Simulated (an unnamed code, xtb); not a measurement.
Final energies of C5H10Si, multiplicity 1 in kcal/mol relative to the start "C[SiH]1CC=CC1", each level at its own relaxed geometry (xtb for GFN2-xTB, else the unnamed code in def2-TZVP; the unnamed code runs restricted). A star marks a level that ends at another structure (bonds, symmetry or shape) than B3LYP (VWN5). These are local relaxations, not a global search.

Each isomer stands in the conformation that its start led to.

The structure taken as zero, at B3LYP (VWN5)/def2-TZVP:

```xyz
16

C     -0.5943     1.3936     0.1788
Si     0.6394     0.0321     0.6721
C     -0.4972    -1.4252     0.2210
C     -1.6971    -0.7319    -0.3855
C     -1.7431     0.6016    -0.4054
C      2.2400     0.0725    -0.3118
H     -0.1849     2.1014    -0.5498
H     -0.9239     1.9967     1.0313
H      0.9660     0.0650     2.1233
H     -0.7853    -2.0238     1.0915
H     -0.0395    -2.1246    -0.4866
H     -2.5101    -1.3245    -0.7952
H     -2.5944     1.1244    -0.8317
H      2.8730    -0.7848    -0.0700
H      2.8123     0.9781    -0.0963
H      2.0392     0.0496    -1.3858
```
Charge 0, spin multiplicity 1.

Some of these ends are very flat (a mode under 20 cm⁻¹), so their symmetry is not resolved and earns no star.

```tsv
start	ends at B3LYP (VWN5) as	GFN2-xTB	PBE	B3LYP (VWN5)
C=C(C)[Si](=C)C	same bonds (Cs)	41.8	32.0	(withheld)
C[SiH]1CC=CC1	same bonds (Cs)	0.0	0.0	0.0
CC[SiH2][C@H]1[C]C1	same bonds (C1)	81.3	99.7	(withheld)
C[C@@H]1C(=[SiH2])[C@@H]1C	same bonds (Cs)	28.7	58.3	(withheld)
C[Si][C@H]1C[C@@H]1C	same bonds (C1)	29.3	46.4	(withheld)
C#[Si]CCCC	same bonds (C1)	62.6*	82.1	84.9
C=C1C[Si@H]1CC	same bonds (C1)	41.4	40.2	41.0
```

### Question
Estimate the withheld B3LYP (VWN5) energies.

### Answer

- C=C(C)[Si](=C)C, B3LYP (VWN5): 30.7
- CC[SiH2][C@H]1[C]C1, B3LYP (VWN5): 98.2
- C[C@@H]1C(=[SiH2])[C@@H]1C, B3LYP (VWN5): 61.1
- C[Si][C@H]1C[C@@H]1C, B3LYP (VWN5): 48.1

* C#[Si]CCCC, GFN2-xTB: same bonds (C1); against B3LYP (VWN5): C–Si 1.70/1.89 against 1.64/1.90 Å; sorted bond angles differing by up to 30°; C–C–Si–C torsions 12° against 36°.

CC[SiH2][C@H]1[C]C1 at B3LYP (VWN5): The multiplicity was held at 1; other spin states were not compared, and one may lie lower.
C#[Si]CCCC at B3LYP (VWN5): On the way the run lingered on a plateau 4.61 kcal/mol above its end.
